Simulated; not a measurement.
`[PH2][SnH2][SH]` + `C1N[SiH2]1` → `PN1C[SiH2]1` + `[SH][SnH3]` at 600 K and 1 bar (cleavage of the P–Sn bond).

Gas-phase electronic energies from the program, PBE0-D4/def2-TZVP geometries. CCSD(T)/CBS adds triple-zeta CCSD(T) − MP2 to the extrapolated MP2 energy (def2 sets, frozen cores). Elements past krypton have def2 core potentials. For Sn outer-core shells are correlated without core-valence functions, which leaves a few kJ/mol of doubt a bond. Each species was taken in one conformer, which may not be the lowest.

| species | CCSD(T)/CBS energy (Eh) | H − E (kJ/mol) | S (J/(mol·K)) |
| --- | --- | --- | --- |
| `[PH2][SnH2][SH]` | -955.76196 | 162.7 | 448.3 |
| `C1N[SiH2]1` | -384.79623 | 195.0 | 330.8 |
| `PN1C[SiH2]1` | -726.33407 | 231.2 | 403.2 |
| `[SH][SnH3]` | -614.20548 | 117.8 | 361.0 |

H − E and S are ideal-gas, rigid-rotor, harmonic terms from PBE0-D4/def2-TZVP, for one conformer and one mirror image of each species. 1 Eh = 2625.50 kJ/mol, R = 8.31446 J/(mol·K).

Task: By hand: ΔE, ΔH, ΔS and ΔG.

Result: ΔE = (-726.33407) + (-614.20548) − (-955.76196) − (-384.79623) = 0.01864 Eh = 48.9 kJ/mol. Δ(H − E) = 231.2 + 117.8 − 162.7 − 195.0 = -8.7, so ΔH = 40.2 kJ/mol. ΔS = 403.2 + 361.0 − 448.3 − 330.8 = -14.9 J/(mol·K). ΔG = 40.2 − 600 × (-14.9)/1000 = 49.1 kJ/mol.

Task: By hand: the equilibrium constant, and the temperature at which ΔG would vanish if ΔH and ΔS stayed fixed.

Result: log₁₀ K = −ΔG/(RT ln 10) = -4.3. ΔH and −TΔS have one sign here, so there is no such temperature.

The number of gas molecules stays the same, so ΔS is small and ΔH decides. A doubt of 5 kJ/mol in ΔE shifts log₁₀ K by 0.4 here. Other conformers and mirror images would add mixing entropy, several J/(mol·K) or more a flexible species. Modes under 60 cm⁻¹, often nearly free rotors, make the harmonic entropy too high. These are equilibria of isolated gas molecules and say nothing of rates. Largest T1 diagnostic: 0.013 (customary marks: 0.02 for closed shells, 0.045 for open ones).

Wall times of runs on species here (6 to 10 atoms): PBE0-D4/def2-TZVP relaxation (4 runs), 5.5 to 50 s each; PBE0-D4/def2-TZVP vibrational analysis (4 runs), 25 s to 3.1 min each. They ran on 2 threads of AMD EPYC 7B13 or Arm Neoverse V1 (where recorded). Some hosts were shared, and the program was a development build.
